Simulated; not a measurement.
Reactions of `CO[SiH]([SiH3])S`.

Computed with an electronic-structure code on PBE0-D4/def2-TZVP structures; ΔE is electronic, products minus reactants. CBS: MP2 limit from def2 TZ/QZ plus the TZ coupled-cluster correction, frozen cores. This one scheme is used for every species. DFT in def2-TZVPP. No spin–orbit coupling; open shells (•) take unrestricted orbitals. For As, Mg outer-core shells are correlated without core-valence functions, which leaves a few kJ/mol of doubt a bond. Scalar relativity is left out up to krypton. Each species was taken in one conformer, which may not be the lowest.

```tsv
reaction	r2SCAN-D4 (kcal/mol)	CCSD/CBS(def2) (kcal/mol)	PBE0-D4 (kcal/mol)	MP2/CBS(def2) (kcal/mol)
`CO[SiH]([SiH3])S` + `BN[SiH2]Cl` → `BN([SiH3])[SiH2]Cl` + `CO[SiH2]S`	-5.6	-8.4	-4.0	-9.8
`CO[SiH]([SiH3])S` + NH₃ → `CO[SiH](N)[SiH3]` + H₂S	3.5	2.6	4.2	4.0
`CO[SiH]([SiH3])S` + `[AsH3]` → `[SiH3][SiH](S)[AsH2]` + CH₃OH	15.1	15.3	12.4	14.1
`CO[SiH]([SiH3])S` + H₂ → `[SiH3][SiH2]S` + CH₃OH	20.7	18.9	18.2	22.0
`CO[SiH]([SiH3])S` + NH₃ → `N[SiH]([SiH3])S` + CH₃OH	12.7	12.4	11.6	12.8
`CO[SiH]([SiH3])S` + HCl → `CO[SiH]([SiH3])Cl` + H₂S	-8.8	-9.5	-8.1	-9.0
`CO[SiH]([SiH3])S` + `[SH][Mg][Cl]` → `C[S][Mg][Cl]` + `O[SiH]([SiH3])S`	-3.1	-3.7	-3.7	-5.2
`CO[SiH]([SiH3])S` + `O[Si]O` → `O[Si]O[SiH3]` + `CO[SiH2]S`	-19.5	-22.3	-16.9	-22.6
`CO[SiH]([SiH3])S` + H₂O → `CO[SiH](O)S` + SiH₄	-25.8	-26.4	-22.4	-26.6
`CO[SiH]([SiH3])S` → `[SiH3]`• + `CO[SiH]S`•	74.1	79.9	77.6	82.1
```

(1) Give the CCSD(T)/CBS values in the same order. (Best estimate.)

Largest T1 diagnostic: 0.015, for `O[Si]O`.

Results:

(1) The program gave: -8.0, 3.1, 14.8, 20.0, 12.6, -9.0, -3.9, -21.2, -25.5, 81.4 kcal/mol.

Wall-clock times of runs on species here (2 to 14 atoms): PBE0-D4/def2-TZVPP single point (25 runs), 0.05 to 14 s each on 2 to 4 threads, plus one NVIDIA H100 GPU for one of the runs; PBE0-D4/def2-TZVP vibrational analysis (22 runs), 0.15 s to 10 min each on 2 to 4 threads, plus one NVIDIA H100 GPU for one of the runs. They ran on various AMD EPYC, Arm Neoverse and Intel Xeon processors (where recorded). Some hosts and some GPUs were shared with other jobs. The program was a development build.
